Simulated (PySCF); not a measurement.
# What PySCF settings do for GeF

Base input, run as `python input.py` with PySCF 2.14:

```python
from pyscf import gto, scf

mol = gto.M(
    atom='Ge 0 0 0; F 0 0 1.775',
    basis='aug-cc-pvdz',
    charge=0,
    spin=1,
    verbose=4,
)
mf = scf.UHF(mol)
mf = mf.density_fit(auxbasis='def2-universal-jkfit')
mf.kernel()
mf.nuc_grad_method().kernel()
mf.dip_moment()
print('orbital energies (hartree):', [e[max(0, n-3):n+3].round(4) for e, n in zip(mf.mo_energy, mol.nelec)])
```

Base result: E(SCF) = -2174.795972 Eh, 11 cycles, ⟨S²⟩ = 0.766, μz(SCF) = -2.20 D, gradient on the second atom 0.0096 Eh/bohr. The bond length is a typed value, not an optimised one. No search for the lowest solution was made.

Wall time 2.5 s on one thread of a shared host.

Each row names what differs from the base; energies in brackets are changes from the base.

```tsv
change	result
spin (2S): 1 → 5 [a high spin state]	E(SCF) = -2174.422302 Eh (+10.1681 eV), 12 cycles, ⟨S²⟩ = 8.757, μz(SCF) = 2.48 D, gradient on the second atom -0.1875 Eh/bohr
spin (2S): 1 → 43 [unsound on purpose]	stops with AssertionError
spin (2S): 1 → 3 [a high spin state]	E(SCF) = -2174.686535 Eh (+2.9779 eV), 12 cycles, ⟨S²⟩ = 3.756, μz(SCF) = -2.36 D, gradient on the second atom 0.0183 Eh/bohr
PCM solvent, dielectric constant: none → 78.36	E(SCF) = -2174.802883 Eh (-0.1881 eV), 11 cycles, ⟨S²⟩ = 0.766, μz(SCF) = -2.69 D, gradient on the second atom -0.0028 Eh/bohr
spin (2S): 1 → 2 [unsound on purpose]	stops with RuntimeError (Electron number 41 and spin 2 are not consistent)
basis set: aug-cc-pvdz → cc-pvtz-f13 [unsound on purpose]	stops with BasisNotFoundError (cc-pvtz-f13)
basis set: aug-cc-pvdz → tzvp-def2 [unsound on purpose]	stops with BasisNotFoundError (tzvp-def2)
length unit: angstrom → bohr [unsound on purpose]	E(SCF) = -2172.527066 Eh (+61.7401 eV), 11 cycles, ⟨S²⟩ = 0.769, μz(SCF) = 2.84 D, gradient on the second atom -6.6403 Eh/bohr
geometry: bond 1.775 → bond 1.42	E(SCF) = -2174.691387 Eh (+2.8459 eV), 11 cycles, ⟨S²⟩ = 0.767, μz(SCF) = 0.28 D, gradient on the second atom -0.4564 Eh/bohr
basis set: aug-cc-pvdz → 6-31g*	E(SCF) = -2174.515902 Eh (+7.6211 eV), 12 cycles, ⟨S²⟩ = 0.763, μz(SCF) = -2.21 D, gradient on the second atom 0.0183 Eh/bohr
geometry: bond 1.775 → bond 2.662	E(SCF) = -2174.687746 Eh (+2.9450 eV), 15 cycles, ⟨S²⟩ = 0.767, μz(SCF) = -8.58 D, gradient on the second atom 0.0617 Eh/bohr
smearing width (hartree): none → 0.001; step after the SCF: gradient → none [smearing does not keep the typed spin]	not converged: SCF after 14 cycles (it failed the final check cycle)
second-order solver: off → on	E(SCF) = -2174.795972 Eh (+0.0000 eV), 3 cycles, ⟨S²⟩ = 0.766, μz(SCF) = -2.20 D, gradient on the second atom 0.0096 Eh/bohr
step after the SCF: gradient → mp2; frozen orbitals: default → 0	E(SCF) = -2174.795972 Eh (+0.0000 eV), 11 cycles, E(MP2) − E(SCF) = -0.30033 Eh, ⟨S²⟩ = 0.766, μz(SCF) = -2.20 D
basis set: aug-cc-pvdz → crenbl; core potential: off → on	E(SCF) = -117.640192 Eh, 12 cycles, ⟨S²⟩ = 0.755, μz(SCF) = -3.08 D, gradient on the second atom 0.0048 Eh/bohr
electric field along z (a.u.): none → 0.001; step after the SCF: gradient → analyze	E(SCF) = -2174.795122 Eh (+0.0231 eV), 12 cycles, ⟨S²⟩ = 0.766, μz(SCF) = -2.12 D
electric field along z (a.u.): none → 0.01; step after the SCF: gradient → analyze	E(SCF) = -2174.788942 Eh (+0.1913 eV), 12 cycles, ⟨S²⟩ = 0.765, μz(SCF) = -1.37 D
functional: none (Hartree–Fock) → pw91; SCF type: UHF → UKS; step after the SCF: gradient → analyze	E(SCF) = -2176.947685 Eh, 10 cycles, ⟨S²⟩ = 0.752, μz(SCF) = -1.80 D
charge: 0 → 1; spin (2S): 1 → 2 [another spin of the ion may lie lower] [a high spin state]	E(SCF) = -2174.378912 Eh (+11.3488 eV), 13 cycles, ⟨S²⟩ = 2.036, gradient on the second atom 0.0259 Eh/bohr
spin-free X2C: off → on [basis contracted without relativity]	E(SCF) = -2191.993419 Eh, 11 cycles, ⟨S²⟩ = 0.765, μz(SCF) = -2.27 D, gradient on the second atom 0.0106 Eh/bohr
basis set: aug-cc-pvdz → cc-pvdz	E(SCF) = -2174.778422 Eh (+0.4776 eV), 11 cycles, ⟨S²⟩ = 0.764, μz(SCF) = -2.38 D, gradient on the second atom 0.0078 Eh/bohr
smearing width (hartree): none → 0.01; step after the SCF: gradient → none [smearing does not keep the typed spin]	E(SCF) = -2174.683574 Eh (+3.0585 eV), 9 cycles, μz(SCF) = -1.88 D
```

Order these changes by how far they move the SCF energy from the base, largest first: (1) PCM solvent, dielectric constant: none → 78.36; (2) electric field along z (a.u.): none → 0.01; step after the SCF: gradient → analyze; (3) geometry: bond 1.775 → bond 1.42; (4) geometry: bond 1.775 → bond 2.662.

(4) +2.9450 eV, (3) +2.8459 eV, (2) +0.1913 eV, (1) -0.1881 eV.
